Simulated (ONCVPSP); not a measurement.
Building the ONCV potential for radium (Ra) (PBEsol, scalar-relativistic).

Ra, optimised norm-conserving Vanderbilt (ONCV), made with ONCVPSP 4.0.1 (PBEsol, scalar-relativistic). Core [Xe] 4f14 5d10, reference 6s2 6p6 6d1 7s1. Waves: 6s+7s: rc 3.20 bohr, ncon 5, nbas 10, qcut 4 1/bohr, 2 projectors; 6p: rc 2.50 bohr, ncon 3, nbas 8, qcut 5 1/bohr, 2 projectors, debl 1.9 Ha; 6d: rc 4.00 bohr, ncon 4, nbas 9, qcut 2.2 1/bohr, 3 projectors, debl 1.2 Ha; f scattering state at 0.12 Ha: rc 3.70 bohr, ncon 3, nbas 6, qcut 3.4 1/bohr, 2 projectors, debl 3.4 Ha. Local part: polynomial inside 1.85 bohr (lpopt 5, dvloc0 0 Ha). Core correction: none.

Calculated quality:

```
Cutoffs needed      : 8.1 Ha and 15 Ha (the cutoffs (Ha) at which the residual kinetic energy of the hardest occupied pseudo-wave falls to 1 and 0.1 mHa per electron)
Ghost test          : no bound ghost flagged; GHOST(+) flagged for d at 17.4 eV, s at 22.5 eV, f at 99.0 eV, p at 112.1 eV
Configuration tests : 1 of 4 tests not solved or not reliable
```

Generation and tests took about 6.8 s on one core of a shared server CPU.
